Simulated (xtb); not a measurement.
iminoborane (H2BN), singlet, from a rough starting geometry.

xtb was given this input:
```
$ xtb mol.xyz --gfn 2 --opt vtight --json

# file mol.xyz
4

B      0.55670116     0.02156528     0.06466470
N     -0.68210238    -0.03889689     0.00631183
H      1.68335662     0.02071518     0.03752777
H     -1.72029901    -0.05372655    -0.05775405
```

Q: What does this run give for the dipole moment, total energy at the end of the optimisation?

A: 
The dipole moment is 0.05 D and the total energy at the end of the optimisation comes out as -5.1721 Eh.
